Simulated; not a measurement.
The numbers below are computed, except where a source is named.
Q: The americium ion Am10+ is in [Hg] 5f(5/2: 1, 7/2: 0) 6p(1/2: 2, 3/2: 2). Level of theory: Dirac Kohn-Sham, BLYP, spin-unpolarised, spherical densities, finite nucleus; Fermi nuclear charge, rms radius of each element as measured or else 0.836 A^(1/3) + 0.57 fm (a radial shooting solver on a logarithmic mesh with Libxc functionals). Sub-shells are occupied by j as written (lower j first in brackets). One electron is removed from 5f5/2, 6p3/2, 6p1/2, 6s1/2 in turn, with full relaxation. Which removal costs least, and what does each cost?

A: 6p3/2 156.39 eV; 5f5/2 160.95 eV; 6p1/2 174.55 eV; 6s1/2 198.86 eV. The 6p3/2 electron leaves first.

Timing: 5 timed runs behind this needed 0.23 to 0.25 s of wall time each (median 0.25 s), on one thread (processor not recorded).
